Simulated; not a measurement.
C3H7BO can be A, `BC1(C)CO1`, or B, `BC(C)C=O`.

Program: an electronic-structure code. Geometries: PBE0-D4/def2-TZVP. ΔE: electronic, gas phase. CCSD(T)/CBS is the MP2 limit (def2-TZVPP, def2-QZVPP) plus CCSD(T) − MP2 in def2-TZVPP, frozen cores. Functionals use def2-TZVPP. One conformer a species, not always the lowest.

**Question.** Which isomer does CCSD(T)/CBS put lower? Give the gap. (Estimate.)

**Answer.** The program gave: B, by 82.1 kJ/mol.

**Question.** Give E(B) − E(A) in kJ/mol with r2SCAN-D4, MP2/def2-TZVPP, HF/def2-TZVPP, LDA (SPW92), BLYP-D4, PBE0-D4, CCSD(T)/def2-SVP. (An estimate is asked.)

**Answer.** The calculation gave: r2SCAN-D4 -84.6, MP2/def2-TZVPP -83.8, HF/def2-TZVPP -75.1, LDA (SPW92) -89.3, BLYP-D4 -88.2, PBE0-D4 -82.8, CCSD(T)/def2-SVP -95.4. None reverses the order clearly.

**Question.** Does the order hold for the free energy at 298.15 K (harmonic terms from PBE0-D4)? (Best estimate.)

**Answer.** Computed: Yes: G(B) − G(A) = -82.5 kJ/mol, for one conformer each.

Largest T1 diagnostic: 0.014.

From BLYP to BHLYP (50 % exact exchange), in def2-TZVPP and without D4, E(B) − E(A) moves by +6.5 kJ/mol. At CCSD(T), def2-SVP lies −13.3 kJ/mol from the extrapolated value and def2-TZVPP −1.2 kJ/mol.

Wall-clock times of runs on species here (12 atoms): BLYP-D4/def2-TZVPP single point (2 runs), 1.6 to 2.1 s each; CCSD(T)/def2-TZVPP single point (2 runs), 2 to 2.5 min each. They ran on 4 threads of Arm Neoverse V1 or Arm Neoverse V2. The hosts were shared, and the program was a development build.
